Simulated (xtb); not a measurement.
The xtb input:
```
$ xtb coord --gfn 1 --chrg -1 --uhf 1 --json

# file coord
$coord
     -0.0000000000      -0.0000000000      -2.0024983090  b
      0.0000000000       0.0000000000       1.1124990606  f
$end
```

Problem. What total energy does GFN1-xTB in xtb give?

Solution. -6.6005 Eh

Problem. Estimate the partial charges in atom order that GFN1-xTB returns for this input.

Solution. B1 -0.54, F2 -0.46
